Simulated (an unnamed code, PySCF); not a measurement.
CH6N2OW, SMILES [CH3][W](=[NH])([NH2])=[O], multiplicity 1. Atoms are numbered in the order given.

```xyz
11

W     -0.0037    -0.0035    -0.0092
O      1.6943     0.0752     0.2717
N     -0.4842    -0.9615    -1.4197
H     -0.1609    -1.5417    -2.1923
N     -0.8855     1.7439    -0.0672
H     -0.4870     2.5792     0.3606
H     -1.6308     2.0011    -0.7115
C     -0.7950    -1.0887     1.6509
H     -0.3367    -2.0889     1.7107
H     -1.8853    -1.2102     1.5496
H     -0.5751    -0.5479     2.5871
```

Coordinates come from a B3LYP-D3(BJ)/def2-SVP optimisation. The spin state was assumed, not searched. The structure was generated by enumeration; whether it is a known compound was not checked. The def2 effective core potentials stand for the cores of W; spin–orbit coupling is left out. One conformer was computed; it need not be the lowest.

Two levels are set side by side: PBE-D3(BJ)/def2-SVP (unnamed code) and B3LYP-D3(BJ)/def2-SVP (unnamed code). Each level has its own optimised geometry; the coordinates shown are those of the second. Frequencies come from the Hessian of PySCF at each geometry. Differences are taken from unrounded values.

```tsv
quantity	B3LYP-D3(BJ)
mean bond length (Å)	1.395
bond W1–O2 (Å)	1.723
bond W1–N3 (Å)	1.771
bond W1–N5 (Å)	1.958
bond W1–C8 (Å)	2.135
bond N3–H4 (Å)	1.019
bond N5–H6 (Å)	1.020
bond N5–H7 (Å)	1.018
bond C8–H9 (Å)	1.102
bond C8–H10 (Å)	1.102
bond C8–H11 (Å)	1.103
highest harmonic wavenumber (cm⁻¹)	3627
mean harmonic wavenumber (cm⁻¹)	1270
zero-point energy (kcal/mol)	49.01
```

Task: What does PBE-D3(BJ) give, and how far is it from B3LYP-D3(BJ)? (Estimate from the structure and the level; the computed values follow.)

Result: 
```json
[
 {"quantity": "mean bond length (Å)", "PBE-D3(BJ)": "1.401", "PBE-D3(BJ) minus B3LYP-D3(BJ)": "0.006"},
 {"quantity": "bond W1–O2 (Å)", "PBE-D3(BJ)": "1.732", "PBE-D3(BJ) minus B3LYP-D3(BJ)": "0.009"},
 {"quantity": "bond W1–N3 (Å)", "PBE-D3(BJ)": "1.780", "PBE-D3(BJ) minus B3LYP-D3(BJ)": "0.009"},
 {"quantity": "bond W1–N5 (Å)", "PBE-D3(BJ)": "1.961", "PBE-D3(BJ) minus B3LYP-D3(BJ)": "0.003"},
 {"quantity": "bond W1–C8 (Å)", "PBE-D3(BJ)": "2.131", "PBE-D3(BJ) minus B3LYP-D3(BJ)": "-0.004"},
 {"quantity": "bond N3–H4 (Å)", "PBE-D3(BJ)": "1.027", "PBE-D3(BJ) minus B3LYP-D3(BJ)": "0.008"},
 {"quantity": "bond N5–H6 (Å)", "PBE-D3(BJ)": "1.027", "PBE-D3(BJ) minus B3LYP-D3(BJ)": "0.007"},
 {"quantity": "bond N5–H7 (Å)", "PBE-D3(BJ)": "1.025", "PBE-D3(BJ) minus B3LYP-D3(BJ)": "0.007"},
 {"quantity": "bond C8–H9 (Å)", "PBE-D3(BJ)": "1.110", "PBE-D3(BJ) minus B3LYP-D3(BJ)": "0.008"},
 {"quantity": "bond C8–H10 (Å)", "PBE-D3(BJ)": "1.109", "PBE-D3(BJ) minus B3LYP-D3(BJ)": "0.008"},
 {"quantity": "bond C8–H11 (Å)", "PBE-D3(BJ)": "1.111", "PBE-D3(BJ) minus B3LYP-D3(BJ)": "0.008"},
 {"quantity": "highest harmonic wavenumber (cm⁻¹)", "PBE-D3(BJ)": "3558", "PBE-D3(BJ) minus B3LYP-D3(BJ)": "-69"},
 {"quantity": "mean harmonic wavenumber (cm⁻¹)", "PBE-D3(BJ)": "1237", "PBE-D3(BJ) minus B3LYP-D3(BJ)": "-32"},
 {"quantity": "zero-point energy (kcal/mol)", "PBE-D3(BJ)": "47.76", "PBE-D3(BJ) minus B3LYP-D3(BJ)": "-1.25"}
]
```

Exact exchange shortens and stiffens bonds; PBE has none. Differences between two approximate levels are no errors against the true value.
